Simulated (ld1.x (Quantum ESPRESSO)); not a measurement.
**americium: PAW pseudisation with LDA (PZ), scalar-relativistic reference atom.**

* Element: americium
* Generator: ld1.x (Quantum ESPRESSO) 7.5
* Type: PAW
* Functional: LDA (PZ)
* Relativity: scalar-relativistic
* Frozen core: [Xe] 4f14 5d10
* Valence charge: 17
* Reference configuration: 5f7 6s2 6p6 6d1 7s1 7p0
* Partial waves: 6s (bound): rcut 1.85, rcutus 2.40 bohr; 7s (bound): rcut 1.85, rcutus 2.40 bohr; 6p (bound): rcut 3.30, rcutus 3.55 bohr; 7p (bound, empty): rcut 3.30, rcutus 3.55 bohr; 6d (bound): rcut 2.95, rcutus 3.70 bohr; 6d channel at 2.5 Ry: rcut 2.95, rcutus 3.70 bohr; 5f (bound): rcut 1.45, rcutus 1.60 bohr; 5f channel at 0.55 Ry: rcut 1.45, rcutus 1.60 bohr
* Local potential: all-electron potential smoothed inside 3.25 bohr (lloc = -1)
* Core correction: Bessel-smoothed model core inside 1.20 bohr
* Augmentation charge: BESSEL, radius 1.10 bohr

Calculated quality:

```json
{
 "Cutoffs needed": "60 Ry and 110 Ry (the cutoffs (Ry, on a coarse ladder) from which the occupation-weighted sum of valence levels, in a spherical-Bessel basis at the reference potential, stays within 10 and 1 mRy of its value at 400 Ry)",
 "Ghost test": "no extra level below or beside the all-electron valence levels (s, p, d, f tested) (spherical-Bessel basis up to 400 Ry, 20 bohr box)",
 "Configuration tests": "test run stopped at test 2 of 9 (negative rho), 1 before it not solved; not counted: 5f7 6s2 6p6 6d0 7s2 7p0 (solver errors, printed error -2099 eV)",
 "Lowest eigenvalue of the overlap operator": "0.02 (p channel)"
}
```

Generation and tests took about 3.6 s on one core of a shared server CPU.
